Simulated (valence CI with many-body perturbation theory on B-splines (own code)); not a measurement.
# Hyperfine factors and g values of Rf XLII

Computed by relativistic CI+MBPT: three valence electrons over a frozen Dirac-Fock core [Kr] 4d10 4f14, radial functions for each j: 11 s, 11 p, 9 d, 7 f, 5 g, 2 h, 1 i, with the one-electron correlation potential Σ1, the two-electron term Σ2, the three-electron term Σ3, Breit, model QED; selected CI, second order for the rest (own B-spline code, finite nucleus).

The last digits are not significant, and no measured levels were compared; by estimate large intervals hold to a few tenths of a per cent, small ones and those within an open d or f shell to about a per cent. The list stops below the first excitations out of the core. The start configuration was taken from a lighter ion of the sequence.

A/g_I is the dipole constant over the nuclear g factor μ/I (μ in nuclear magnetons, uniformly magnetised nucleus), B/Q the quadrupole constant per barn. Both hold the static response of the core; the bare values leave it out. Large factors of s and p1/2 electrons are usually good to 5 to 10 %; those of open d and f shells near neutrality can be off by tens of per cent, and small factors of p3/2, d and f electrons come from cancelling terms and can be off by a factor of two or in sign, in half-filled shells by more. B is blank for J = 1/2, where it vanishes, and for nearly pure S terms. Energies count from the lowest level.

Levels are named by their leading jj configuration (3d3/2^4 stands for four electrons in 3d with j = 3/2), which in mixed levels can hold well under half, so a name can repeat and another be missing. Letters in brackets count levels of one name in rising energy.

```
                     Level  E (cm⁻¹)      g  A/g_I (MHz)  A/g_I bare  B/Q (MHz/b)  B/Q bare
        (5s^2 5p1/2) J=1/2         0  0.660      1280000     1230000                       
        (5s 5p1/2^2) J=1/2    759350  2.086      3370000     3250000                       
        (5s^2 5p3/2) J=3/2   1332300  1.330        57600       53200       139000    133000
(5s 5p1/2 5p3/2) J=3/2 [a]   2004600  1.635       666000      639000       114000    109000
    (5s 5p1/2 5p3/2) J=5/2   2059400  1.342       964000      927000       113000    107000
(5s 5p1/2 5p3/2) J=3/2 [b]   2127200  1.015        63800       59400        76000     72700
    (5s 5p1/2 5p3/2) J=1/2   2132700  1.286     -1430000    -1380000
```

Cost: the calculation behind this took 86 s of wall time on one thread of Arm Neoverse V1. The host was shared with other jobs.
